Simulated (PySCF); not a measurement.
Molecule: SMILES C=C[C@H]1CCC[NH2+]1, [C₆H₁₂N]+.

Cartesian coordinates in Å; atom numbers follow the order of the lines, from 1:
```xyz
19

C     2.617   -0.161   -0.545
C     1.748    0.731   -0.108
C     0.369    0.469    0.421
C    -0.738    1.169   -0.399
C    -1.813    0.101   -0.654
C    -1.494   -0.997    0.352
N    -0.012   -0.979    0.375
H     3.579    0.150   -0.911
H     2.453   -1.227   -0.558
H     1.999    1.782   -0.114
H     0.318    0.791    1.466
H    -1.141    2.012    0.157
H    -0.342    1.553   -1.338
H    -2.818    0.491   -0.519
H    -1.739   -0.285   -1.671
H    -1.876   -1.977    0.066
H    -1.865   -0.743    1.346
H     0.395   -1.511    1.148
H     0.349   -1.361   -0.508
```

Total charge +1.

Frames of a GFN2-xTB Langevin trajectory at 400 K; GIAO PBE0/pcSseg-1 shieldings in PySCF 2.14.0 with density-fitted response routines, gas phase, non-relativistic; equivalent atoms averaged within each frame.

Chemical shifts δ = σref − σ; TMS for 13C (σref 186.93) and 1H (σref 31.72); 15N (σref 267.73) against NH3, all at this level. The references are static minima.

Q: How do the shifts (ppm) fluctuate along the trajectory?

A: 
```
         time (fs)     C2     C1    C3    C6    C4    C5     N7    H8   H10    H9
optimised geometry  140.0  119.7  67.5  52.1  30.6  26.0   81.5  6.13  6.65  5.38
               250  141.3  134.0  86.4  44.7  32.0  27.8   67.7  7.29  6.23  5.74
               425  140.1  134.2  62.0  54.0  49.1  27.7   74.2  6.15  6.74  6.57
               625  152.3  135.0  54.8  56.3  43.1  17.3   81.1  6.80  7.73  7.35
               800  153.0  132.6  69.7  54.5  27.3  21.9  105.5  7.28  6.93  6.41
              1000  142.4  124.9  50.9  55.3  35.4  26.7   70.3  6.15  6.95  5.99
    mean of frames  145.8  132.2  64.8  53.0  37.4  24.3   79.8  6.73  6.92  6.41
standard deviation    6.3    4.1  14.0   4.7   8.7   4.6   15.3  0.57  0.54  0.62
```

5 frames give an uncertainty of the mean of about the standard deviation over 2.2 at best, since frames this close in time may not be independent; classical motion lacks zero-point vibration, and the reference would need the same averaging.

Time and hardware: 6 timed runs behind this (PBE0/pcSseg-1 NMR shielding; inputs of 19 atoms) took 38 to 72 s of wall time each (median 39 s), on one thread of Arm Neoverse N1 (where recorded). Some hosts were shared with other jobs.
